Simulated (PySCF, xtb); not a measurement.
C4H11NSi, SMILES C[SiH2]N=C(C)C.

GFN2-xTB (xtb) at its own geometry gives an orbital gap of 2.97 eV and a dipole moment of 2.33 D.

Geometry: B3LYP-D3(BJ)/def2-SVP. A frequency run showed that this geometry is not a minimum. This is a generated structure with no PubChem entry under its InChIKey; it may be hypothetical. Other conformers were not sampled.

Q: What does PySCF with M06-2X/def2-TZVP give? (Estimate from the structure and the level; the computed values follow.)

A: gap 8.46 eV (levels -7.96 and 0.49 eV), dipole 1.60 D.
